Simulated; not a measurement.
IrC6⁻, relaxed as a singlet with RKS r2SCAN-D4/def2-SVPD, starting from the GFN2-xTB geometry. Force threshold 0.02 eV/Å.

In the def2 sets Ir takes a core potential; there is no spin–orbit coupling. The restricted singlet is unstable towards broken spin symmetry in Hartree–Fock (as tested in another run); at r2SCAN-D4/def2-SVPD this wasn't settled. Another isomer (singlet) lies 1.71 eV lower at PBE0-D4/def2-TZVPD; other spin states weren't run for this one.

Start:

```tsv
atom	x (Å)	y (Å)	z (Å)
Ir1	1.3528	-0.4645	1.1769
C2	-2.1095	-2.1958	-0.4221
C3	1.5565	1.2543	0.2740
C4	-1.2398	-1.3068	-0.2557
C5	0.0284	0.9173	-0.3789
C6	0.6880	2.1449	-0.3180
C7	-0.2763	-0.3495	-0.0762
```

(1) Estimate the energy that the relaxation releases and the steps that it takes.

(2) Does the start keep its bonding?

(3) Predict the relaxed structure.

## Answers

(1) 38.0 kJ/mol, in 11 steps; 29 s on 4 threads of Arm Neoverse V1 on a shared host. No frequencies were taken in this run, so the end may be a saddle point.

(2) By distances, no bond broke or formed. The bond that changes most is Ir1–C7, from 2.06 to 1.91 Å (atoms count from 1).

(3) 
```xyz
7

Ir    1.414   -0.480    1.078
C    -2.161   -2.119   -0.484
C     1.460    1.269    0.395
C    -1.228   -1.291   -0.243
C     0.095    0.916   -0.314
C     0.619    2.144   -0.484
C    -0.199   -0.439    0.052
```
Bond lengths: 6 × C–C 1.27 to 1.58 Å; 3 × C–Ir 1.88 to 2.37 Å.
